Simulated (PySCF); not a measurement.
Cards and structures have been mixed up. Pair them.

Structures:
1. `C=C/C=C/C=O`
2. `CS(=O)(=O)/C=C(\F)OC`
3. `O=[Se](=O)(F)F`
4. `C=C(F)Cl`
5. `[H][Al]([H])[N]=C=O`

Card P (geometry PBE0-D3(BJ)/def2-SVP):
* Rotational constants A, B, C: 4.117, 4.079, 3.932 GHz
* Static isotropic polarisability (CAM-B3LYP/def2-SVPD): 35.4 au
* Lowest triplet excitation (Tamm–Dancoff) (TDA CAM-B3LYP/def2-SVPD): 4.95 eV
* Point group: C2v
* Strongest line among the 10 lowest singlet transitions (TDDFT CAM-B3LYP/def2-SVPD): S10 at 8.84 eV (140 nm, f = 0.060)
* HOMO energy (CAM-B3LYP/def2-SVPD): -12.28 eV

Card Q (geometry PBE0-D3(BJ)/def2-SVP):
* Rotational constants A, B, C: 128.000, 2.459, 2.413 GHz
* Static isotropic polarisability (CAM-B3LYP/def2-SVPD): 48.7 au
* Core binding energies (ΔSCF SCAN, pcX-2 on the ionised atom, pcseg-1 elsewhere, spin-free X2C): C1s 294.9, N1s 405.2, O1s 539.4, Al1s 1568.0 eV
* Lowest triplet excitation (Tamm–Dancoff) (TDA CAM-B3LYP/def2-SVPD): 4.98 eV
* 13C chemical shifts (computed TMS as zero) by class (GIAO B3LYP/pcSseg-1 (pcSseg-2 on Al)): 128.8 (1 C) ppm
* Point group: C2v

Card R (geometry PBE0-D3(BJ)/def2-SVP):
* Rotational constants A, B, C: 3.305, 0.769, 0.730 GHz
* Static isotropic polarisability (CAM-B3LYP/def2-SVPD): 84.1 au
* Lowest triplet excitation (Tamm–Dancoff) (TDA CAM-B3LYP/def2-SVPD): 4.23 eV
* Dipole moment (CAM-B3LYP/def2-SVPD): 6.54 D
* 13C chemical shifts (computed TMS as zero) by class (GIAO HF/pcSseg-1): 169.9 (1 C), 87.3 (1 C), 50.5 (1 C), 45.4 (1 C) ppm

Card S (geometry PBE0-D3(BJ)/def2-SVP):
* Rotational constants A, B, C: 28.701, 1.343, 1.283 GHz
* Static isotropic polarisability (CAM-B3LYP/def2-SVPD): 75.9 au
* 13C chemical shifts (computed TMS as zero) by class (GIAO PBE0/pcSseg-1): 194.7 (1 C), 158.5 (1 C), 144.4 (1 C), 140.0 (1 C), 136.2 (1 C) ppm
* Largest of the computed one-bond spin–spin couplings (means over like bonds) (B3LYP/pcJ-1, spin–dipole term left out): 13C–1H +173.5, 13C–1H +172.3, 13C–1H +167.8, 13C–1H +167.1, 13C–1H +164.3, 13C–1H +158.4, 13C–13C +75.3, 13C–13C +74.5 Hz
* Strongest line among the 10 lowest singlet transitions (TDDFT CAM-B3LYP/def2-SVPD): S2 at 5.15 eV (241 nm, f = 0.856)

Card T (geometry PBE0-D3(BJ)/def2-SVP):
* Rotational constants A, B, C: 10.715, 5.107, 3.459 GHz
* Static isotropic polarisability (CAM-B3LYP/def2-SVPD): 40.6 au
* Lowest singlet excitation (TDDFT CAM-B3LYP/def2-SVPD): 6.79 eV (183 nm, f = 0.000)
* Isotropic shieldings of nuclei other than C and H, by class (GIAO PBE0/pcSseg-1): 235 (1 F), 675 (1 Cl) ppm
* Strongest line among the 10 lowest singlet transitions (TDDFT CAM-B3LYP/def2-SVPD): S2 at 7.05 eV (176 nm, f = 0.346)
* Dipole moment (CAM-B3LYP/def2-SVPD): 1.41 D
* Point group: Cs

Species are written as SMILES; each is one conformer at its optimised geometry, gas phase, non-relativistic unless stated; the electronic structure was computed with PySCF and density fitting. NMR classes are plain means over equivalent atoms (diastereotopic ones count apart unless rotation or inversion swaps them), as if these changed places fast.

Problem. Which card belongs to which structure?

Solution. P = 3, Q = 5, R = 2, S = 1, T = 4. What ties each card to its structure:
- 1 (card S), C5H6O, monoisotopic mass 82.0 u, 6 heavy atoms: 5 C in 5 classes; the least shielded carbon (194.7 ppm) is an aldehyde carbon; an asymmetric top with C = 1.283 GHz; polarisability 75.9 au for 44 electrons.
- 2 (card R), C4H7FO3S, monoisotopic mass 154.0 u, 9 heavy atoms: 4 C in 4 classes; the least shielded carbon (169.9 ppm) is a vinylic C–F carbon; an asymmetric top with C = 0.730 GHz, the lowest such constant on the cards; polarisability 84.1 au for 80 electrons, the largest shown; dipole 6.54 D.
- 3 (card P), F2O2Se, monoisotopic mass 149.9 u, 5 heavy atoms: an asymmetric top with C = 3.932 GHz, the highest such constant on the cards; polarisability 35.4 au for 68 electrons, the smallest shown.
- 4 (card T), C2H2ClF, monoisotopic mass 80.0 u, 4 heavy atoms: an asymmetric top with C = 3.459 GHz; polarisability 40.6 au for 40 electrons; dipole 1.41 D.
- 5 (card Q), CH2AlNO, monoisotopic mass 71.0 u, 4 heavy atoms: 1 C in 1 class; core lines of Al, C, N and O; an asymmetric top with C = 2.413 GHz; polarisability 48.7 au for 36 electrons.

Cost: 16 timed runs behind this (inputs of 5 to 16 atoms) took 4.1 s to 6.8 min of wall time each (median 12 s), on one thread of Arm Neoverse V1 (where recorded). Among them: B3LYP/pcSseg-1 Al:pcSseg-2 NMR shielding (6 atoms), 4.1 s; PBE0/pcSseg-1 NMR shielding (2 runs, 6 to 12 atoms), 5.2 to 10 s each; TDDFT CAM-B3LYP/def2-SVPD (5 runs, 5 to 16 atoms), 6.4 s to 6.8 min each; HF/pcSseg-1 NMR shielding (16 atoms), 16 s; PBE0-D3(BJ)/def2-SVP geometry optimisation (5 runs, 5 to 16 atoms), 6 s to 3.7 min each; B3LYP/pcJ-1 indirect spin-spin coupling (12 atoms), 24 s. This isn't a like-for-like benchmark. Some hosts were shared with other jobs.
